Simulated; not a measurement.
PBE against PBE0 for Ga(Me)2 (SMILES [CH3][Ga][CH3]), multiplicity 2. Each level is taken at its own relaxed geometries (where no basis is named, def2-TZVP; DFT functionals carry a dispersion term only where D3 is named).

The structure compared is the lowest at PBE0 among those that both levels reach and that pass the checks made (modes over 15 cm⁻¹, clear bonding, no singlet with degenerate open orbitals and, where defined, T1 under 0.022 for singlets or 0.03 for open shells and <S²> within 0.1 of the pure value). Its geometry at PBE0:

```xyz
9

Ga     0.6519     0.1186     0.8149
C      1.3441     0.1572    -1.0598
H      1.0895    -0.7874    -1.5509
H      2.4216     0.3062    -1.1138
H      0.8447     0.9645    -1.6049
C     -1.3073    -0.1503     1.1057
H     -1.6033    -1.1050     0.6592
H     -1.8546     0.6456     0.5908
H     -1.5864    -0.1496     2.1585
```
Charge 0, spin multiplicity 2.

| quantity | PBE | PBE0 | PBE − PBE0 |
|---|---|---|---|
| mean C–Ga bond (Å) | 2.019 | 1.999 | +0.020 |
| mean C–H bond (Å) | 1.100 | 1.093 | +0.007 |
| highest mode (cm⁻¹) | 3083 | 3160 | -76 |
| harmonic zero-point energy (kcal/mol) | 42.42 | 43.73 | -1.31 |

The ab initio and DFT runs are unrestricted. Only some starts were tried; other isomers or loose complexes may lie lower. Modes are matched by rank, not by symmetry. 

PBE0 is itself an approximate functional, so these are differences between two approximations. Differences are taken before rounding.
Like structures have the same bonds, angles within 12° and torsions within 30°; open shells and d-metal species must also agree within 0.045 Å and 12 % in the top mode, and such a diatomic may not be both longer by over 0.015 Å and stiffer by over 3 % at one level, to screen out the grossest mismatches of electronic state.
Bonds are judged by distance (1.2 times the sum of covalent radii, 1.32 for bridging hydrogen, 1.5 where pieces are held stiffly; atoms across a flat four-ring of two O, N, S or halogen bridges, and doubly bridged s-block atoms, are not joined).
